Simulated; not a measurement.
Worked example: the barrier

An elementary step of CH$_{5}$AlOS, closed shell (CH₅AlOS ([CH3][Al]([OH])[SH]) → AlHSO ([OH][Al][S]) + CH₄; bonds formed: C2–H4; bonds broken: Al1–C2, S3–H4). “Start” is the structure reached by relaxing down from the saddle towards the reactants; PBE0-D4/def2-TZVP structures. The saddle:

```
9
angstrom
Al -0.4798 -0.5218 -0.6331
C 0.5220 0.5029 0.8904
S -1.2621 -2.0441 0.5181
H -0.2282 -0.6724 1.0744
O -0.2200 0.3116 -2.0717
H 0.6685 0.4033 1.9689
H 0.0507 1.4791 0.7335
H 1.5207 0.4891 0.4413
H -0.5718 0.0524 -2.9219
```

Computed with an electronic-structure code (basis: def2-TZVPP and def2-QZVPP); correlated methods freeze the cores.

Energies in eV:

| quantity | saddle | start |
| --- | --- | --- |
| Hartree–Fock, triple zeta (X = 3) | -20549.62299 | -20552.31362 |
| Hartree–Fock, quadruple zeta (X = 4) | -20550.27654 | -20552.96987 |
| MP2 correlation, X = 3 | -19.04977 | -18.39463 |
| MP2 correlation, X = 4 | -20.53482 | -19.84874 |
| CCSD(T) correlation, X = 3 | -20.74823 | -20.19794 |

Problem. Work out the barrier at the basis limit: extrapolate Hartree–Fock as E(X) = E∞ + A exp(−7.88 √X) and the MP2 correlation as E(X) = E∞ + B X^−2.97 (the exponents that Neese and Valeev fitted for def2-TZVPP and QZVPP), then add CCSD(T) − MP2 in triple zeta.

Solution. Each step is linear, so take the differences first (saddle − start): Hartree–Fock 2.69063 (X = 3) and 2.69333 (X = 4); MP2 correlation -0.65514 and -0.68608; CCSD(T) correlation -0.55029.
Two points give E∞ = E(4) + w [E(4) − E(3)], with w = 1/(exp(7.88 (2 − √3)) − 1) = 0.1377 for Hartree–Fock and w = 1/((4/3)^2.97 − 1) = 0.7407 for the correlation.
Hartree–Fock: 2.69333 + 0.1377 × 0.00270 = 2.6937 eV.
MP2 correlation: -0.68608 + 0.7407 × (-0.03094) = -0.7090 eV.
CCSD(T) − MP2: -0.55029 − (-0.65514) = 0.1048 eV.
Sum: 2.6937 + (-0.7090) + 0.1048 = 2.0895 eV, or 48.18 kcal/mol. Plain CCSD(T) in triple zeta gives 2.1403 eV, so the larger basis shifts the result by -0.0508 eV.

No T1 diagnostic of these runs exceeds 0.016.

Labels in which every atom is bracketed show which atoms are joined, not bond orders.

For scale, one of the runs: CCSD(T)/def2-TZVPP, 216 basis functions, launched by `dft run in.yaml --threads 4 --pin off --events-out ev --progress --plain --max-ram 9574MiB`. Hardware: 4 CPU threads of an Arm Neoverse V1, shared host. Wall time 52 s; peak host memory 3 GiB.
